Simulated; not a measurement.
Saddle point of C3H10Si, singlet (CH₆Si ([CH3][SiH3]) + C₂H₄ (C=C) → C₃H₁₀Si (CCC[SiH3]); bonds formed: Si1–C6, C2–C7; bonds broken: Si1–C2), PBE0-D4/def2-TZVP structure:

```
atom    x (Å)    y (Å)    z (Å)
 Si1  -0.7670  -0.1174   0.8400
  C2   1.3069  -0.4154   0.6393
  H3  -0.3387   1.2801   1.2318
  H4  -1.7213  -0.3004   2.0093
  H5  -0.8283  -1.5602   0.3877
  C6  -1.1320   0.4954  -1.0107
  C7   0.2706   0.2981  -1.1589
  H8   1.2556  -0.7207   1.6966
  H9   1.6864  -1.2798   0.0999
 H10   1.9825   0.4360   0.6097
 H11  -1.4879   1.5188  -0.9930
 H12  -1.7858  -0.2117  -1.5074
 H13   0.9288   1.1562  -1.1641
 H14   0.6302  -0.5787  -1.6802
```

Energies are electronic, without zero-point energy. Barriers and step energies count from the start structure reached by relaxing down the imaginary mode; all methods use the PBE0-D4 structures, on which another method's saddle can fall below an end. Basis: def2-TZVPP, with def2-QZVPP for the basis limit; cores frozen in the correlated methods. B3LYP uses VWN-RPA correlation. Extrapolation: Hartree–Fock as exp(−7.88 √X), correlation as X^−2.97.

```csv
method,barrier (kJ/mol),step energy (kJ/mol)
SPW92,210.3,-127.1
PBE-D4,247.5,-93.8
BLYP-D4,?,-70.3
r2SCAN-D4,264.1,-93.7
B97M-V,276.1,-88.0
PBE0-D4,266.6,-104.0
B3LYP-D4,297.1,-80.2
r2SCAN0-D4,277.1,-102.0
BHLYP-D4,321.4,-89.2
CAM-B3LYP-D4,308.2,-88.8
wB97X-V,295.6,-99.2
wB97M-V,?,-90.6
B2PLYP,?,-81.0
PBE-QIDH,281.1,-108.2
RPA on PBE,293.8,-84.5
HF,393.2,-68.5
MP2,289.5,-96.9
CCSD,315.8,-87.4
CCSD(T),298.1,-87.1
```

Fill in the withheld barriers. (Judge from chemistry; the value comes from the calculation.)

The calculation gives: BLYP-D4 283.0; wB97M-V 289.0; B2PLYP 303.0 kJ/mol. Each is the energy of the saddle less that of the start structure, by the same method.

For comparison, the barrier by CCSD(T) at an estimated basis limit (MP2 extrapolated from triple and quadruple zeta, plus CCSD(T) − MP2 in triple zeta) is 295.6 kJ/mol.

T1 diagnostic: at most 0.019.

Labels in which every atom is bracketed show which atoms are joined, not bond orders.

For scale, one of the runs: CCSD(T)/def2-TZVPP, 275 basis functions (an equivalent command: `dft run in.yaml --threads 4`). Time: 2.5 min of wall clock on 4 CPU threads; the host was shared. Peak host memory: 7.4 GiB.
